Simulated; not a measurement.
Species: Fm III. Configuration: [Rn] 5f12 (the NIST ground configuration). Method: Dirac Kohn-Sham, PBEsol, spin-unpolarised, spherical densities, finite nucleus; open shells fill j = l - 1/2 first; Fermi nuclear charge, rms radius 5.89 fm (estimated from 0.836 A^(1/3) + 0.57 fm); computed with a radial shooting solver on a logarithmic mesh with Libxc functionals.

Spin-orbit splittings of the eigenvalues, e(l+1/2) - e(l-1/2), with zeta = 2 splitting/(2l+1) and mean radii in bohr:

shell  occ.  splitting (eV)  zeta (eV)  <r> j=l-1/2  <r> j=l+1/2
2p        6            5843       3895      0.03951      0.05089
3p        6            1375      916.9       0.1209       0.1412
3d       10           264.4      105.8       0.1211       0.1270
4p        6           373.4      249.0       0.2760       0.3148
4d       10               ?          ?       0.3085       0.3196
4f       14           18.42      5.263       0.3022       0.3076
5p        6           96.89      64.59       0.5842       0.6659
5d       10           14.31      5.725       0.7283       0.7564
5f       12           1.966     0.5616        1.093        1.135
6p        6           14.73      9.821        1.399        1.675

Estimate the 4d splitting.

Answer. 66.32 eV (zeta = 26.53 eV).

Cost: the run behind this needed 0.25 s of wall time on one thread (processor not recorded).
